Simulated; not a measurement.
All-electron atom: Th+ in [Rn] 6d1 7s1 7d1 (not the ground configuration). All-electron calculation, Dirac Kohn-Sham, XLYP, spin-unpolarised, spherical densities, finite nucleus; open shells are shared between the two j in proportion to 2j + 1; Fermi nuclear charge, rms radius 5.7848 fm. Program: a radial shooting solver on a logarithmic mesh with Libxc functionals.

Spin-orbit splittings of the eigenvalues, e(l+1/2) - e(l-1/2), with zeta = 2 splitting/(2l+1) and mean radii in bohr:

| shell | occ. | splitting (eV) | zeta (eV) | <r> j=l-1/2 | <r> j=l+1/2 |
|---|---|---|---|---|---|
| 2p | 6 | 3434 | 2289 | 0.04745 | 0.05741 |
| 3p | 6 | 786.4 | 524.3 | 0.1430 | 0.1610 |
| 3d | 10 | 161.4 | 64.56 | 0.1390 | 0.1443 |
| 4p | 6 | 202.7 | 135.1 | 0.3303 | 0.3664 |
| 4d | 10 | 37.49 | 15.00 | 0.3643 | 0.3753 |
| 4f | 14 | 9.558 | 2.731 | 0.3676 | 0.3732 |
| 5p | 6 | 46.49 | 30.99 | 0.7286 | 0.8077 |
| 5d | 10 | 6.841 | 2.737 | 0.9136 | 0.9419 |
| 6p | 6 | 8.024 | 5.349 | 1.706 | 1.919 |
| 6d | 1 | 0.6830 | 0.2732 | 2.702 | 2.803 |
| 7d | 1 | 0.09623 | 0.03849 | 7.344 | 7.525 |

Cost: the calculation behind this took 0.24 s of wall time on one thread (processor not recorded).
